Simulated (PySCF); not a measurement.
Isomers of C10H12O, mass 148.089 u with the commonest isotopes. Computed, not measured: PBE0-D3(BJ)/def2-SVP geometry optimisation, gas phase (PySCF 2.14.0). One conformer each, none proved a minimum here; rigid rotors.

**Question.** Order these by radius of gyration √(Σ m r²/M), smallest first.
A. `[CH3:1][O:2][c:3]1[cH:4][cH:5][cH:6][c:7]2[c:8]1[CH2:9][CH2:10][CH2:11]2` with C1–O2–C3–C4 0°, C7–C8–C9–C10 -16°, C8–C9–C10–C11 26°, C9–C10–C11–C7 -26°, C6–C7–C11–C10 -164°
B. `[CH2:1]=[C:2]([c:3]1[cH:4][cH:5][cH:6][cH:7][cH:8]1)[C@H:9]([CH3:10])[OH:11]` with C1–C2–C3–C4 -43°, C1–C2–C9–C10 125°, C2–C9–O11–H 70°
C. `[CH3:1][O:2][c:3]1[c:4]([CH3:5])[cH:6][cH:7][c:8]2[c:9]1[CH2:10][CH2:11]2` with C1–O2–C3–C4 -179°
D. `[CH3:1][CH2:2][CH2:3][c:4]1[cH:5][cH:6][c:7]([CH:8]=[O:9])[cH:10][cH:11]1` with C1–C2–C3–C4 -64°, C2–C3–C4–C5 99°, C6–C7–C8–O9 179°
E. `[CH3:1][c:2]1[cH:3][c:4]([CH3:5])[c:6]([CH:7]=[O:8])[c:9]([CH3:10])[cH:11]1` with C4–C6–C7–O8 180°

**Answer.** C (2.262 Å), A (2.306 Å), E (2.391 Å), B (2.453 Å), D (2.664 Å).

**Question.** Order these by rotational constant C, largest first.
A. `[CH3:1][CH2:2][CH2:3][c:4]1[cH:5][cH:6][c:7]([CH:8]=[O:9])[cH:10][cH:11]1` with C1–C2–C3–C4 -64°, C2–C3–C4–C5 99°, C6–C7–C8–O9 179°
B. `[CH3:1][O:2][c:3]1[cH:4][cH:5][cH:6][c:7]2[c:8]1[CH2:9][CH2:10][CH2:11]2` with C1–O2–C3–C4 0°, C7–C8–C9–C10 -16°, C8–C9–C10–C11 26°, C9–C10–C11–C7 -26°, C6–C7–C11–C10 -164°
C. `[CH2:1]=[C:2]([c:3]1[cH:4][cH:5][cH:6][cH:7][cH:8]1)[C@H:9]([CH3:10])[OH:11]` with C1–C2–C3–C4 -43°, C1–C2–C9–C10 125°, C2–C9–O11–H 70°
D. `[CH3:1][O:2][c:3]1[c:4]([CH3:5])[cH:6][cH:7][c:8]2[c:9]1[CH2:10][CH2:11]2` with C1–O2–C3–C4 -179°

**Answer.** D (672.7 MHz), B (648.4 MHz), C (608.2 MHz), A (511.2 MHz).

**Question.** Order these by out-of-plane moment Σ m c² = (Ia + Ib − Ic)/2, smallest first.
A. `[CH3:1][O:2][c:3]1[cH:4][cH:5][cH:6][c:7]2[c:8]1[CH2:9][CH2:10][CH2:11]2` with C1–O2–C3–C4 0°, C7–C8–C9–C10 -16°, C8–C9–C10–C11 26°, C9–C10–C11–C7 -26°, C6–C7–C11–C10 -164°
B. `[CH3:1][c:2]1[cH:3][c:4]([CH3:5])[c:6]([CH:7]=[O:8])[c:9]([CH3:10])[cH:11]1` with C4–C6–C7–O8 180° (mesitaldehyde)
C. `[CH3:1][O:2][c:3]1[c:4]([CH3:5])[cH:6][cH:7][c:8]2[c:9]1[CH2:10][CH2:11]2` with C1–O2–C3–C4 -179°
D. `[CH2:1]=[C:2]([c:3]1[cH:4][cH:5][cH:6][cH:7][cH:8]1)[C@H:9]([CH3:10])[OH:11]` with C1–C2–C3–C4 -43°, C1–C2–C9–C10 125°, C2–C9–O11–H 70°
E. `[CH3:1][CH2:2][CH2:3][c:4]1[cH:5][cH:6][c:7]([CH:8]=[O:9])[cH:10][cH:11]1` with C1–C2–C3–C4 -64°, C2–C3–C4–C5 99°, C6–C7–C8–O9 179°

**Answer.** B (4.71 u·Å²), C (6.40 u·Å²), A (8.05 u·Å²), D (60.08 u·Å²), E (62.39 u·Å²).

```csv
SMILES,point group,Ia (u·Å²),Ib (u·Å²),Ic (u·Å²),κ,μa (D),μb (D),μc (D)
C=C(c1ccccc1)[C@H](C)O,C1,212.90,738.23,830.98,-0.91,0.89,0.02,1.29
COc1c(C)ccc2c1CC2,Cs,338.49,425.60,751.29,0.25,0.66,1.53,0.02
Cc1cc(C)c(C=O)c(C)c1,–,302.60,548.53,841.72,-0.40,3.14,1.15,0.06
CCCc1ccc(C=O)cc1,C1,176.80,936.55,988.56,-0.98,3.48,1.08,0.73
COc1cccc2c1CCC2,C1,276.26,519.27,779.43,-0.45,0.96,0.04,0.02
```

Time and hardware: 5 timed runs behind this (PBE0-D3(BJ)/def2-SVP geometry optimisation; inputs of 23 atoms) took 1.8 to 6.3 min of wall time each (median 3.5 min), on 1 to 2 threads of various Arm Neoverse and Intel Xeon processors (where recorded). Some hosts were shared with other jobs.
